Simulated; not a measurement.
Relaxation of Cu(NH3)(SMe) (CH₆CuNS) with RKS PBE0-D4/def2-SVP.

```sh
$ dft run in.yaml --threads 4 --pin off --events-out ev --progress --plain --max-ram 3916MiB
```

```yaml
crystal:
  periodic: [false, false, false]
  atoms:
    - {symbol: Cu, position_ang: [0.295850, -0.690860, 0.421840]}
    - {symbol: N, position_ang: [0.325120, -0.755870, 2.347930]}
    - {symbol: H, position_ang: [-0.622330, -0.691480, 2.711350]}
    - {symbol: H, position_ang: [0.883830, 0.010770, 2.713360]}
    - {symbol: H, position_ang: [0.737360, -1.641410, 2.630880]}
    - {symbol: S, position_ang: [0.309960, -0.736850, -1.736090]}
    - {symbol: C, position_ang: [-0.382870, 0.892610, -2.194860]}
    - {symbol: H, position_ang: [-1.390150, 0.994170, -1.798590]}
    - {symbol: H, position_ang: [-0.410320, 0.930840, -3.280320]}
    - {symbol: H, position_ang: [0.253550, 1.688070, -1.815500]}
basis:
  gaussian: {orbitals: def2-SVP}
hamiltonian: {xc: pbe0, dispersion: d4}
scf: {omitted_lower_state_checks: [starts]}
output: {orbitals: {seedname: orbitals}}
relax: {f_tol: 0.02, max_steps: 100}
```

It took 12 s on 4 threads of Intel Xeon Platinum 8259CL on a shared host.

Positions (Å) and forces (eV/Å) at steps 1, 2, 3, 4, 5 of 5:

```xyz
10
step=1 energy=-58077.4959 eV
Cu    0.296   -0.691    0.422   -0.009    0.015   -0.661
N     0.325   -0.756    2.348   -0.018    0.019   -0.307
H    -0.622   -0.691    2.711   -0.038   -0.009    0.233
H     0.884    0.011    2.713    0.037    0.029    0.236
H     0.737   -1.641    2.631    0.027   -0.054    0.244
S     0.310   -0.737   -1.736    0.072   -0.168    0.228
C    -0.383    0.893   -2.195    0.284   -0.675    0.399
H    -1.390    0.994   -1.799   -0.418    0.232    0.038
H    -0.410    0.931   -3.280   -0.065    0.145   -0.446
H     0.254    1.688   -1.815    0.129    0.465    0.035
10
step=2 energy=-58077.5329 eV
Cu    0.300   -0.702    0.402    0.001   -0.005   -0.323
N     0.326   -0.758    2.343   -0.005    0.002   -0.180
H    -0.617   -0.692    2.724   -0.003   -0.005    0.133
H     0.883    0.006    2.724    0.008    0.001    0.135
H     0.736   -1.638    2.654    0.002   -0.001    0.136
S     0.316   -0.753   -1.742   -0.025    0.059    0.084
C    -0.379    0.883   -2.189    0.125   -0.300    0.121
H    -1.400    1.011   -1.810   -0.124    0.060    0.020
H    -0.410    0.936   -3.283   -0.024    0.055   -0.145
H     0.246    1.707   -1.823    0.045    0.133    0.020
10
step=3 energy=-58077.5428 eV
Cu    0.303   -0.713    0.380   -0.002    0.004    0.005
N     0.327   -0.760    2.340    0.005   -0.016   -0.032
H    -0.609   -0.690    2.741    0.003    0.002    0.014
H     0.882   -0.001    2.740   -0.002    0.000    0.015
H     0.732   -1.633    2.681   -0.005    0.012    0.015
S     0.317   -0.758   -1.754   -0.026    0.060   -0.047
C    -0.377    0.878   -2.193    0.008   -0.016    0.015
H    -1.405    1.014   -1.820    0.017   -0.008   -0.006
H    -0.411    0.951   -3.292    0.008   -0.020    0.027
H     0.241    1.711   -1.824   -0.008   -0.018   -0.007
10
step=4 energy=-58077.5430 eV
Cu    0.303   -0.712    0.376    0.004   -0.009    0.014
N     0.327   -0.760    2.338    0.000   -0.001   -0.010
H    -0.608   -0.689    2.742   -0.001    0.001    0.001
H     0.881   -0.001    2.740    0.000    0.002    0.001
H     0.731   -1.632    2.684    0.000    0.001    0.001
S     0.317   -0.757   -1.759   -0.009    0.022    0.004
C    -0.377    0.878   -2.191    0.008   -0.020   -0.014
H    -1.405    1.013   -1.819    0.005   -0.001    0.001
H    -0.410    0.948   -3.289   -0.004    0.010    0.002
H     0.241    1.711   -1.823   -0.002   -0.005    0.001
10
step=5 energy=-58077.5431 eV
Cu    0.304   -0.715    0.377    0.000    0.001    0.001
N     0.328   -0.760    2.338    0.001   -0.002    0.000
H    -0.608   -0.689    2.741    0.000    0.000   -0.001
H     0.881   -0.001    2.739    0.000    0.000   -0.001
H     0.731   -1.632    2.685   -0.001    0.001    0.001
S     0.316   -0.756   -1.759    0.002   -0.004   -0.001
C    -0.377    0.878   -2.192   -0.002    0.006    0.003
H    -1.404    1.013   -1.819    0.001    0.000   -0.001
H    -0.411    0.951   -3.290    0.000   -0.001   -0.001
H     0.241    1.711   -1.823   -0.001    0.000   -0.001
```
